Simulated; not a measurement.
Valence configurations of the mendelevium ion Md2+ (all share [Rn]). All-electron calculation, Dirac Kohn-Sham, BLYP, spin-unpolarised, spherical densities, point nucleus; open shells fill j = l - 1/2 first. Program: a radial shooting solver on a logarithmic mesh with Libxc functionals. Energies are relative to 5f13; eigenvalues in eV.

| valence | E (eV) | e(5f5/2) | e(5f7/2) | e(6d3/2) | e(7p1/2) | e(7p3/2) |
|---|---|---|---|---|---|---|
| 5f13 | 0.000 | -21.091 | -18.944 | - | - | - |
| 5f12.5 7p0.5 | 4.197 | -24.669 | -22.467 | - | -12.769 | - |
| 5f12 7p1 | 9.735 | -28.381 | -26.122 | - | -13.642 | - |
| 5f12 6d1 | 6.794 | -25.559 | -23.309 | -15.041 | - | - |
| 5f12 7s1 | 4.878 | -27.309 | -25.053 | - | - | - |
| 5f11.5 7s1 7p0.5 | 11.579 | -31.152 | -28.840 | - | -13.968 | - |
| 5f11 7p2 | 25.160 | -36.087 | -33.716 | - | -15.270 | - |
| 5f10.5 7s2 7p0.5 | 23.949 | -38.067 | -35.644 | - | -15.116 | - |
| 5f10 6d1 7s2 | 28.895 | -38.965 | -36.496 | -20.387 | - | - |
| 5f10.5 7p2.5 | 36.489 | -40.471 | -38.043 | - | -16.268 | -13.603 |

NIST lists [Rn] 5f13 as the ground configuration; this level of theory agrees among the configurations tried. The energies are those of spherical spin-averaged densities, not of single terms.

Run times: 10 timed runs behind this needed 0.24 to 0.25 s of wall time each (median 0.25 s), on one thread (processor not recorded).
